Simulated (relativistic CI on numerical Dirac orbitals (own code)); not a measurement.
# U III: computed level list

Method of calculation: Dirac-Coulomb-Breit CI, KLI orbitals optimised for each configuration, QED by a radiative potential, valence Slater integrals scaled by 0.85, P86 correlation energy added to each configuration (own radial code, finite nucleus).

Configurations in the expansion (outside the closed core [Rn]): 5f4, 5f3.6d, 5f3.7s, 5f3.7p, 5f2.6d.7p, 5f2.7s.7p, 5f3.8s, 5f3.8p, 5f2.6d.7s, 5f.6d2.7s, 5f.6d.7s2, 5f.6d.7s.7p, 5f.6d.7s.8s, 5f.6d.7s.8p, 5f2.7s2, 5f.7s2.7p, 5f.7s2.8s, 5f.7s2.8p. Double excitations out of closed p, d and f shells are left out; levels of such configurations are missing from the list, as are those of other unlisted configurations, and high levels can miss mixing partners.

| No. | Configuration | Term | J | E (eV) | % | Landé g |
| --- | --- | --- | --- | --- | --- | --- |
| 1 | 5f3(4I°).6d | 5L° | 6 | 0.0000 | 80 | 0.746 |
| 2 | 5f3(4I°).6d | 5K° | 5 | 0.1513 | 77 | 0.708 |
| 3 | 5f3(4I°).6d | 5L° | 7 | 0.4635 | 90 | 0.921 |
| 4 | 5f3(4I°).6d | 5K° | 6 | 0.5710 | 89 | 0.917 |
| 5 | 5f3(4I°).7s | 5I° | 4 | 0.7672 | 83 | 0.627 |
| 6 | 5f3(4I°).6d | 5H° | 3 | 0.7893 | 58 | 0.639 |
| 7 | 5f3(4I°).7s | 5I° | 5 | 0.9237 | 43 | 0.892 |
| 8 | 5f3(4I°).6d | 5L° | 8 | 0.9287 | 96 | 1.042 |
| 9 | 5f3(4I°).6d | 5K° | 7 | 0.9612 | 89 | 1.045 |
| 10 | 5f3(4I°).6d | 3I° | 5 | 0.9740 | 42 | 0.896 |
| 11 | 5f3(2H°).6d | 3K° | 6 | 0.9885 | 30 | 0.954 |
| 12 | 5f3(4F°).6d | 3P° | 0 | 1.0057 | 56 |  |
| 13 | 5f3(4I°).6d | 5H° | 4 | 1.0472 | 46 | 0.873 |
| 14 | 5f4 | 5I | 4 | 1.1863 | 89 | 0.623 |
| 15 | 5f3(4I°).6d | 5I° | 4 | 1.2078 | 83 | 0.639 |
| 16 | 5f3(4I°).6d | 5G° | 3 | 1.2768 | 28 | 0.905 |
| 17 | 5f3(4I°).6d | 3H° | 4 | 1.2911 | 36 | 0.917 |
| 18 | 5f3(4I°).6d | 5G° | 2 | 1.2992 | 76 | 0.419 |
| 19 | 5f3(4I°).6d | 5K° | 8 | 1.3415 | 85 | 1.133 |
| 20 | 5f3(4I°).7s | 5I° | 6 | 1.3771 | 73 | 1.065 |
| 21 | 5f3(4I°).7s | 3I° | 5 | 1.3774 | 47 | 0.873 |
| 22 | 5f3(4I°).6d | 5L° | 9 | 1.3853 | 96 | 1.129 |
| 23 | 5f3(4F°).6d | 5D° | 1 | 1.4081 | 69 | 1.484 |
| 24 | 5f3(4I°).6d | 5H° | 5 | 1.4885 | 56 | 1.024 |
| 25 | 5f4 | 5I | 5 | 1.4931 | 94 | 0.907 |
| 26 | 5f3(4S°).6d | 5D° | 2 | 1.4935 | 54 | 1.234 |
| 27 | 5f3(4I°).6d | 3L° | 7 | 1.4962 | 38 | 0.993 |
| 28 | 5f3(4S°).6d | 5D° | 3 | 1.5208 | 30 | 1.182 |
| 29 | 5f3(4I°).6d | 3I° | 6 | 1.5402 | 29 | 1.024 |
| 30 | 5f3(4I°).6d | 5I° | 5 | 1.5622 | 65 | 0.924 |
| 31 | 5f3(4F°).6d | 5G° | 2 | 1.5808 | 65 | 0.509 |
| 32 | 5f3(4I°).6d | 3L° | 7 | 1.6868 | 42 | 1.001 |
| 33 | 5f3(2G°).6d | 3I° | 5 | 1.7059 | 43 | 0.973 |
| 34 | 5f3(4I°).6d | 5K° | 9 | 1.7064 | 78 | 1.195 |
| 35 | 5f3(4I°).6d | 5G° | 4 | 1.7071 | 59 | 1.071 |
| 36 | 5f3(4I°).6d | 3H° | 5 | 1.7637 | 37 | 1.047 |
| 37 | 5f4 | 5I | 6 | 1.7902 | 94 | 1.064 |
| 38 | 5f3(4I°).6d | 3I° | 6 | 1.8031 | 25 | 1.091 |
| 39 | 5f3(4I°).7s | 5I° | 7 | 1.8069 | 78 | 1.161 |
| 40 | 5f3(4F°).7s | 5F° | 1 | 1.8137 | 66 | 0.158 |
| 41 | 5f3(4F°).6d | 5G° | 3 | 1.8141 | 54 | 0.952 |
| 42 | 5f3(4S°).6d | 5D° | 4 | 1.8180 | 42 | 1.241 |
| 43 | 5f3(4I°).6d | 5L° | 10 | 1.8396 | 93 | 1.193 |
| 44 | 5f3(4S°).6d | 5D° | 0 | 1.8730 | 63 |  |
| 45 | 5f3(4I°).6d | 5I° | 6 | 1.8756 | 46 | 1.046 |

Energies count from the lowest computed level; ° marks odd parity. Percentages are summed over parent terms; the parents shown are those of the largest component, closed shells are left out there.

The mean weight of the leading LS term, summed over parents, in these 45 levels is 62 %, and that of the leading jj configuration (from the same eigenvectors) 51 %, so LS coupling describes them better.

For a near-neutral ion this model can misplace configurations by up to about 10,000 cm⁻¹ (more where the count of f electrons changes) and terms by 10 to 25 % of their spread. Rates follow the energies as ν³ (E1, M1) or ν⁵ (E2), so they and the lifetimes can be off by large factors. The fine structure of a lone outer electron comes out too small, for d and f at times inverted, and misplaced configurations move strength between like terms. 15 of the 25 excited levels that our extract of the measured tables holds in this range could be paired (the sources list more); they are missed by 7726 cm⁻¹ on average and 12097 at most, and levels without a partner can miss by more. Some levels of the ground configuration have no partner and can miss by 10 % or more. The computed lowest level isn't the tabulated ground level, which NIST ASD gives as 5f4 5I4.

LS names give the leading component of a level, which can be under half, so a name can repeat, a term be missing and a line seem to break the LS rules.

Time and hardware: the calculation behind this took 5.6 s (wall time) on one thread of Arm Neoverse N1. The host was shared, so the time is rough.
